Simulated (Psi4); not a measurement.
C4H12N2Sb, doublet, geometry from GFN2-xTB (the spin is typed, not shown lowest) (all electrons, no relativity). Base run: CAM-B3LYP/3-21G run with Psi4.

Psi4 was given this input:
```
memory 2 GB

molecule mol {
0 2
  Sb    0.237647   -0.092611    0.778438
  N    -0.523056    1.568223   -0.168990
  C    -0.736211    1.603122   -1.586089
  C    -0.186802    2.848291    0.386185
  H    -1.576982    2.265452   -1.814296
  H     0.142482    1.972169   -2.132707
  H    -0.974087    0.597668   -1.922685
  H     0.728349    3.269373   -0.051409
  H    -1.001656    3.555443    0.204572
  H    -0.043667    2.753422    1.461427
  N    -0.200214   -1.327542   -0.848105
  C    -0.783078   -2.599283   -0.497286
  C     0.879816   -1.505179   -1.790273
  H    -1.218644   -3.050642   -1.393124
  H    -0.053393   -3.310422   -0.085569
  H    -1.575292   -2.445406    0.232851
  H     1.658728   -2.188688   -1.423970
  H     0.480883   -1.921134   -2.720271
  H     1.333832   -0.540522   -2.010706
}

set basis 3-21g
set reference uks
set scf_type pk

energy('cam-b3lyp')
print_variables()
```

Variants of this job, named by their change:

```json
[
 {"change": "base", "ΔE vs base (mEh)": "0.000", "SCF cycles": "10", "grid points": "401069", "basis functions": "111", "outcome": "converged"},
 {"change": "scf_type = out_of_core", "ΔE vs base (mEh)": "0.000", "SCF cycles": "10", "grid points": "401069", "basis functions": "111", "outcome": "converged"},
 {"change": "scf_initial_accelerator = none", "ΔE vs base (mEh)": "0.000", "SCF cycles": "10", "grid points": "401069", "basis functions": "111", "outcome": "converged"},
 {"change": "e_convergence = 1e-8", "ΔE vs base (mEh)": "0.000", "SCF cycles": "12", "grid points": "401069", "basis functions": "111", "outcome": "converged"},
 {"change": "d_convergence = 1e-10", "ΔE vs base (mEh)": "0.000", "SCF cycles": "20", "grid points": "401069", "basis functions": "111", "outcome": "converged"},
 {"change": "soscf = true", "ΔE vs base (mEh)": "0.000", "SCF cycles": "6", "grid points": "401069", "basis functions": "111", "outcome": "converged"},
 {"change": "dft_pruning_scheme = robust", "ΔE vs base (mEh)": "0.000", "SCF cycles": "10", "grid points": "279833", "basis functions": "111", "outcome": "converged"},
 {"change": "dft_pruning_scheme = treutler", "ΔE vs base (mEh)": "0.003", "SCF cycles": "10", "grid points": "227561", "basis functions": "111", "outcome": "converged"},
 {"change": "basis_guess = true", "ΔE vs base (mEh)": "0.000", "SCF cycles": "1", "grid points": "401069", "basis functions": "111", "outcome": "converged"},
 {"change": "diis_max_vecs = 3", "ΔE vs base (mEh)": "0.000", "SCF cycles": "14", "grid points": "401069", "basis functions": "111", "outcome": "converged"},
 {"change": "dft_radial_points = 35", "ΔE vs base (mEh)": "-266.7", "SCF cycles": "10", "grid points": "190835", "basis functions": "111", "outcome": "converged"},
 {"change": "dft_radial_scheme = mura", "ΔE vs base (mEh)": "-0.379", "SCF cycles": "10", "grid points": "407691", "basis functions": "111", "outcome": "converged"},
 {"change": "cholesky_tolerance = 1e-3 (with scf_type cd)", "ΔE vs base (mEh)": "-", "SCF cycles": "-", "grid points": "-", "basis functions": "-", "outcome": "input refused"}
]
```

Open shells are given as the SCF converged; they aren't shown to be the lowest states, and a large step between rows can be another state.

- cholesky_tolerance = 1e-3 (with scf_type cd): ended with `psi4.driver.p4util.exceptions.ValidationError: SCF: SCF_TYPE (CD) not supported for range-separated functionals, plese use SCF_TYPE = 'DF' to automatically select the correct JK build.`
